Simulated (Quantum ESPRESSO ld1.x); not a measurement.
The boron ion B2+, configuration [He] 2s1. Method: non-relativistic Kohn-Sham, LDA (Slater exchange, VWN5 correlation), spin-polarised, spherical densities, point nucleus; open shells are filled with parallel spins first; computed with ld1.x of Quantum ESPRESSO 7.5.

Radial electron density D(r) = 4 pi r^2 rho(r):

r (bohr),D(r) (e/bohr),spin D(r)
0.0136,0.1431,0.00501
0.01662,0.2072,0.00725
0.02029,0.2980,0.0104
0.02479,0.4251,0.0148
0.03052,0.6086,0.0212
0.03727,0.8489,0.0295
0.04553,1.167,0.0404
0.05561,1.575,0.0543
0.06792,2.081,0.0711
0.08362,2.702,0.0912
0.1021,3.362,0.111
0.1248,4.023,0.129
0.1524,4.592,0.140
0.1861,4.951,0.138
0.2291,4.979,0.119
0.2799,4.598,0.0824
0.3418,3.843,0.0370
0.4175,2.855,0.00206
0.514,1.826,0.00856
0.6279,1.074,0.0855
0.7669,0.6770,0.241
0.9367,0.5930,0.443
1.144,0.6570,0.619
1.409,0.6852,0.679
1.72,0.5787,0.578
2.101,0.3754,0.375
2.567,0.1786,0.179
3.135,0.05911,0.0591
3.86,0.01187,0.0119
4.714,0.001509,0.00151
5.758,0.0001045,0.000105

D(r) has 2 maxima, at r = 0.210, 1.33 bohr, and minima at 0.914 bohr, inside which lie 2.08 electrons.

The calculation behind this took 1.3 s (wall time) on one thread (processor not recorded).
